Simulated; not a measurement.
Values are calculated unless marked as measured or tabulated.
The francium ion Fr+, configuration [Rn]. Code: a radial shooting solver on a logarithmic mesh with Libxc functionals. Model: Dirac Kohn-Sham, PW91, spin-unpolarised, spherical densities, finite nucleus; Fermi nuclear charge, rms radius 5.6951 fm.

Radial electron density D(r) = 4 pi r^2 rho(r):

```
   r/bohr * D(r) (the largest magnitude, 166, reaches the edge; | marks zero)
 0.002224 |               *
 0.002589 |                  *
 0.003014 |                     *
 0.003508 |                         *
 0.004084 |                            *
 0.004717 |                                *
 0.005491 |                                   *
 0.006393 |                                      *
 0.007442 |                                         *
 0.008664 |                                          *
  0.01001 |                                          *
  0.01165 |                                          *
  0.01356 |                                        *
  0.01579 |                                       *
  0.01838 |                                     *
  0.02123 |                                      *
  0.02471 |                                       *
  0.02877 |                                           *
  0.03349 |                                                *
  0.03899 |                                                    *
  0.04502 |                                                      *
  0.05241 |                                                     *
  0.06102 |                                                 *
  0.07104 |                                            *
   0.0827 |                                           *
  0.09627 |                                              *
   0.1112 |                                                  *
   0.1294 |                                                    *
   0.1507 |                                                *
   0.1754 |                                       *
   0.2042 |                                *
   0.2358 |                              *
   0.2746 |                                 *
   0.3196 |                                    *
   0.3721 |                                 *
   0.4332 |                         *
   0.5003 |                 *
   0.5824 |            *
    0.678 |          *
   0.7893 |         *
   0.9189 |       *
    1.061 |     *
    1.235 |   *
    1.438 |  *
    1.674 | *
    1.949 | *
    2.269 |*
    2.621 |*
    3.051 *
    3.552 *
    4.135 *
    4.814 *
    5.559 *
    6.472 *
    7.534 *
```

D(r) has 4 maxima, at r = 0.00977, 0.0457, 0.126, 0.320 bohr, and minima at 0.0196, 0.0807, 0.228 bohr, inside which lie 2.05, 10.97, 30.18 electrons.

Time and hardware: the run behind this took 0.36 s on one thread (processor not recorded).
